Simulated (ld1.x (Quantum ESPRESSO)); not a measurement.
Am: TM pseudisation with LDA (PZ), scalar-relativistic reference atom.

The input file (ld1.x (Quantum ESPRESSO) 7.5):

```
&input
   title='Am', zed=95., rel=1, dft='PZ', iswitch=3,
   config='[Rn] 5f6 6d0 6f-2 7s0 7p0',
   nld=4, rlderiv=3.75, eminld=-8.0, emaxld=5.0, deld=0.04
 /
 &inputp
   pseudotype=2, tm=.true., lloc=0,
   nlcc=.false.,
   file_pseudopw='Am.UPF', file_wfcaegen='ae.wfc', file_wfcncgen='nc.wfc', file_beta='beta', file_chi='chi'
 /
4
6P  2  1   6.00   0.00  1.80  1.80  0.0
6D  3  2   0.00   0.00  3.45  3.45  0.0
6F  4  3  -2.00   0.35  2.95  2.95  0.0
6S  1  0   2.00   0.00  2.40  2.40  0.0
 &test
   configts(1)='6s2 6p6 6d0 7s0 7p0'
 /
```

Command:

```bash
ld1.x < Am.in > Am.out
```

The program printed (shortened: banner, matrices, multipoles, cross overlaps and the repeated all-electron block are left out):

```
Program LD1 v.7.5
     --------------------------- All-electron run ----------------------------

     Am
     scalar relativistic calculation

     atomic number is 95.00
     dft =PZ   lsd =0 sic =0 latt =0  beta=0.20 tr2=1.0E-14
     Exchange-correlation= PZ
                           (   1   1   0   0   0   0   0)
     mesh =1293 r(mesh) =  99.09937 a.u. xmin = -7.00 dx = 0.01250
     1 Ry =  13.60569312 eV, c = 137.03599908

     n l     nl                  e(Ry)          e(Ha)          e(eV)
     1 0     1S 1( 2.00)     -9231.2307     -4615.6154   -125597.2926
     2 0     2S 1( 2.00)     -1749.1533      -874.5767    -23798.4437
     2 1     2P 1( 6.00)     -1435.6001      -717.8001    -19532.3347
     3 0     3S 1( 2.00)      -447.6656      -223.8328     -6090.8014
     3 1     3P 1( 6.00)      -361.3846      -180.6923     -4916.8877
     4 0     4S 1( 2.00)      -117.6357       -58.8178     -1600.5151
     4 1     4P 1( 6.00)       -89.5085       -44.7543     -1217.8257
     3 2     3D 1(10.00)      -290.5101      -145.2550     -3952.5910
     5 0     5S 1( 2.00)       -28.0671       -14.0336      -381.8725
     5 1     5P 1( 6.00)       -19.1970        -9.5985      -261.1882
     4 2     4D 1(10.00)       -62.5987       -31.2993      -851.6984
     6 0     6S 1( 2.00)        -5.7395        -2.8697       -78.0897
     5 2     5D 1(10.00)       -10.2505        -5.1253      -139.4655
     4 3     4F 1(14.00)       -34.5208       -17.2604      -469.6797
     6 1     6P 1( 6.00)        -3.5995        -1.7997       -48.9730
     5 3     5F 1( 6.00)        -2.1900        -1.0950       -29.7962
     6 2     6D 1( 0.00)        -1.7039        -0.8520       -23.1833
     7 0     7S 1( 0.00)        -1.6943        -0.8472       -23.0522
     7 1     7P 1( 0.00)        -1.2013        -0.6007       -16.3445

     final scf error:  3.9E-15 reached in  43 iterations

     Etot =  -60747.922526 Ry,  -30373.961263 Ha, -826517.591746 eV

     Ekin =   72579.890139 Ry,   36289.945069 Ha,  987499.712128 eV
     Encl = -154679.580885 Ry,  -77339.790442 Ha,-2104522.909912 eV
     Eh   =   22321.429605 Ry,   11160.714803 Ha,  303698.521278 eV
     Exc  =    -969.661385 Ry,    -484.830693 Ha,  -13192.915240 eV

     normalization and overlap integrals

     s(1S/1S) =  1.000000  <r> =   0.0130  <r2> =    0.0002  r(max) =   0.0076
     s(2S/2S) =  1.000000  <r> =   0.0545  <r2> =    0.0035  r(max) =   0.0460
     s(2P/2P) =  1.000000  <r> =   0.0513  <r2> =    0.0032  r(max) =   0.0396
     s(3S/3S) =  1.000000  <r> =   0.1409  <r2> =    0.0227  r(max) =   0.1298
     s(3P/3P) =  1.000000  <r> =   0.1459  <r2> =    0.0247  r(max) =   0.1331
     s(4S/4S) =  1.000000  <r> =   0.3040  <r2> =    0.1042  r(max) =   0.2890
     s(4P/4P) =  1.000000  <r> =   0.3291  <r2> =    0.1229  r(max) =   0.3115
     s(3D/3D) =  1.000000  <r> =   0.1329  <r2> =    0.0206  r(max) =   0.1090
     s(5S/5S) =  1.000000  <r> =   0.6251  <r2> =    0.4368  r(max) =   0.5967
     s(5P/5P) =  1.000000  <r> =   0.7059  <r2> =    0.5592  r(max) =   0.6677
     s(4D/4D) =  1.000000  <r> =   0.3407  <r2> =    0.1335  r(max) =   0.3154
     s(6S/6S) =  1.000000  <r> =   1.3668  <r2> =    2.0844  r(max) =   1.2632
     s(5D/5D) =  1.000000  <r> =   0.8225  <r2> =    0.7680  r(max) =   0.7472
     s(4F/4F) =  1.000000  <r> =   0.3339  <r2> =    0.1300  r(max) =   0.2715
     s(6P/6P) =  1.000000  <r> =   1.6805  <r2> =    3.1643  r(max) =   1.5047
     s(5F/5F) =  1.000000  <r> =   1.2429  <r2> =    1.8687  r(max) =   0.9475
     s(6D/6D) =  1.000000  <r> =   2.4173  <r2> =    6.6076  r(max) =   2.0826
     s(7S/7S) =  1.000000  <r> =   3.0885  <r2> =   10.5780  r(max) =   2.8824
     s(7P/7P) =  1.000000  <r> =   3.8425  <r2> =   16.4250  r(max) =   3.5649

     ------------------------ End of All-electron run ------------------------

     --------------------- Generating NC pseudopotential ---------------------

      Generating local pot.: lloc=0, matching radius rcloc =   2.4000

      Wfc   6P  rcut= 1.815  Using Troullier-Martins method

      Wfc   6D  rcut= 3.477  Using Troullier-Martins method

      Wfc   6F  rcut= 2.919  Using Troullier-Martins method

     ------------------- End of pseudopotential generation -------------------

     Computing logarithmic derivative in   3.77120

       Warning: n=2, l=0 expected 1 nodes, found 2
       Setting wfc to zero for this iteration
       (This warning will only be printed once per wavefunction)

     Computing logarithmic derivative in   3.77120
     Computing the partial wave expansion
       no projector for channel:   0
     R is outside the sphere for l=    1 j= 0.00
     R is outside the sphere for l=    2 j= 0.00
     R is outside the sphere for l=    3 j= 0.00

     ---------------------- Testing the pseudopotential ----------------------

     Am
     scalar relativistic calculation

     atomic number is 95.00   valence charge is 11.00
     dft =PZ   lsd =0 sic =0 latt =0  beta=0.20 tr2=1.0E-14
     mesh =1293 r(mesh) =  99.09937 xmin = -7.00 dx = 0.01250

     n l     nl             e AE (Ry)        e PS (Ry)    De AE-PS (Ry)
     1 0     6S   1( 2.00)       -5.73949       -5.73949       -0.00000
     2 1     6P   1( 6.00)       -3.59945       -3.59947        0.00002
     3 2     6D   1( 0.00)       -1.70394       -1.70394        0.00000
     2 0     7S   1( 0.00)       -1.69431       -2.07818        0.38388  !
     3 1     7P   1( 0.00)       -1.20130       -1.24208        0.04078  !

     eps = 7.0E-15  iter = 20

     Etot =  -60747.922526 Ry,  -30373.961263 Ha, -826517.591746 eV
     Etotps =   -66.825718 Ry,     -33.412859 Ha,    -909.210210 eV

     Ekin =      14.837187 Ry,       7.418593 Ha,     201.870210 eV
     Encl =    -113.732619 Ry,     -56.866309 Ha,   -1547.411106 eV
     Ehrt =      35.949613 Ry,      17.974806 Ha,     489.119396 eV
     Ecxc =      -7.144685 Ry,      -3.572342 Ha,     -97.208391 eV
     Epseu=       3.264786 Ry,       1.632393 Ha,      44.419681 eV

     ---------------------- End of pseudopotential test ----------------------
```

Generation and configuration tests took about 2.7 s on one core of a shared server CPU.
